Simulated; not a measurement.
Reactions of GaH$_{7}$OSi$_{2}$, SMILES `O[SiH2][GaH][SiH3]`.

Calculated with an electronic-structure code (gas phase, PBE0-D4/def2-TZVP geometries, no zero-point term in ΔE). CBS: MP2 limit from def2 TZ/QZ plus the TZ coupled-cluster correction, frozen cores. This one scheme is used for every species. Double bonds are as drawn, so ΔE can hold a change between cis and trans. DFT in def2-TZVPP. B3LYP here is the variant with VWN-RPA as its local correlation; programs differ in this. def2 core potentials past Kr. For Br, Ga, I, In, Te outer-core shells are correlated without core-valence functions, which leaves a few kJ/mol of doubt a bond. Scalar relativity is left out up to krypton. Each species was taken in one conformer, which may not be the lowest.

```tsv
reaction	CCSD(T)/CBS(def2) (kJ/mol)
`O[SiH2][GaH][SiH3]` + `OC[SiH2]Br` → `O[SiH2][GaH][OH]` + `[SiH3]C[SiH2]Br`	?
`O[SiH2][GaH][SiH3]` + `N[SiH](O)O` → `O[SiH2]N[SiH](O)O` + `[SiH3][GaH2]`	-72
`O[SiH2][GaH][SiH3]` + `B/C=C/CC` → `B/C=[CH]\[GaH][SiH3]` + `CC[SiH2]O`	-16
`O[SiH2][GaH][SiH3]` + `[CH3][In]([OH])[F]` → `[CH3][In]([F])[SiH3]` + `O[SiH2][GaH][OH]`	?
`O[SiH2][GaH][SiH3]` + `O[SiH](Cl)CF` → `O[SiH2]C[SiH](O)Cl` + `[F][GaH][SiH3]`	-243
`O[SiH2][GaH][SiH3]` + HI → `O[SiH2]I` + `[SiH3][GaH2]`	-85
`O[SiH2][GaH][SiH3]` + `B[Te]C` → `C[Te][SiH2]O` + `[BH2][GaH][SiH3]`	42
`O[SiH2][GaH][SiH3]` + `N[SiH2]N` → `N[SiH2]N[SiH2]O` + `[SiH3][GaH2]`	?
`O[SiH2][GaH][SiH3]` + `[NH2][AlH2]` → `O[SiH2][NH][AlH2]` + `[SiH3][GaH2]`	-63
`O[SiH2][GaH][SiH3]` + `C=C[SiH2]O` → `[SiH3][GaH2]` + `C=C[SiH](O)[SiH2]O`	26
```

Question: Fill in the missing values. (Estimate.)

Answer: the program gave: `O[SiH2][GaH][SiH3]` + `OC[SiH2]Br` → `O[SiH2][GaH][OH]` + `[SiH3]C[SiH2]Br`: -179.8 kJ/mol; `O[SiH2][GaH][SiH3]` + `[CH3][In]([OH])[F]` → `[CH3][In]([F])[SiH3]` + `O[SiH2][GaH][OH]`: -64.3 kJ/mol; `O[SiH2][GaH][SiH3]` + `N[SiH2]N` → `N[SiH2]N[SiH2]O` + `[SiH3][GaH2]`: -67.6 kJ/mol.

Largest T1 diagnostic: 0.016, for `[CH3][In]([OH])[F]`.

Wall times of runs on species here (2 to 14 atoms): PBE0-D4/def2-TZVPP single point (26 runs), 0.35 to 14 s each on 2 to 4 threads, plus one NVIDIA H100 GPU for 4 of the runs; PBE0-D4/def2-TZVP vibrational analysis (17 runs), 3.6 s to 4 min each on 2 to 4 threads, plus one NVIDIA H100 GPU for 2 of the runs. They ran on various AMD EPYC, Arm Neoverse and Intel Xeon processors (where recorded). Some hosts and some GPUs were shared with other jobs. The program was a development build.
